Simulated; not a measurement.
The numbers below are computed, except where a source is named.
Species: Po45+. Configuration: [Kr] 4d3 (the NIST ground configuration).

Level of theory: Dirac Kohn-Sham, BLYP, spin-unpolarised, spherical densities, finite nucleus; open shells fill j = l - 1/2 first; Fermi nuclear charge, rms radius 5.5628 fm (a radial shooting solver on a logarithmic mesh with Libxc functionals).

Energy parts (eV):
| part | energy |
|---|---|
| total | -568168.09 |
| kinetic | 673233.34 |
| electron-nucleus | -1353369.02 |
| Hartree | 120675.76 |
| exchange-correlation | -8708.17 |

Orbitals (lengths in bohr, moments of r in powers of bohr):
orbital	occ.	eigenvalue (eV)	<r>	<1/r>	<r^2>
1s1/2	2	-95225.15	0.01554	105.1	0.0003358
2s1/2	2	-18962.16	0.06465	26.13	0.005014
2p1/2	2	-18322.60	0.05289	26.09	0.003513
2p3/2	4	-15864.51	0.06204	20.53	0.004687
3s1/2	2	-6190.056	0.1664	9.687	0.03179
3p1/2	2	-5905.169	0.1569	9.597	0.02874
3p3/2	4	-5338.336	0.1728	8.148	0.03461
3d3/2	4	-4879.332	0.1496	8.031	0.02615
3d5/2	6	-4758.762	0.1543	7.715	0.02771
4s1/2	2	-2819.907	0.3380	4.569	0.1287
4p1/2	2	-2694.615	0.3338	4.492	0.1265
4p3/2	4	-2513.909	0.3577	3.999	0.1449
4d3/2	3	-2316.342	0.3452	3.878	0.1365
4d5/2	0	-2278.291	0.3519	3.771	0.1416

The highest occupied level is 4d3/2 at -2316.3 eV. For comparison, the ionisation energy in NIST's Atomic Spectra Database is 2345 eV (theoretical). In exact Kohn-Sham theory the highest level is minus the ionisation energy; the functional's error, spin-orbit coupling or QED terms that a run lacks, the filling of open shells and the uncertainty of a tabulated value can all part the two. The electron density at the nucleus is 3.22e+06 e/bohr^3. Summed over all electrons, <r^2> = 2.066 bohr^2, which gives a Langevin (diamagnetic) susceptibility term of -1.64 x 10^-6 cm^3/mol.

Beside tabulated values, note that spin-unpolarised runs miss the spin-polarisation part of the exchange energy of open shells.

Run time: the calculation behind this took 0.09 s on one thread (processor not recorded).
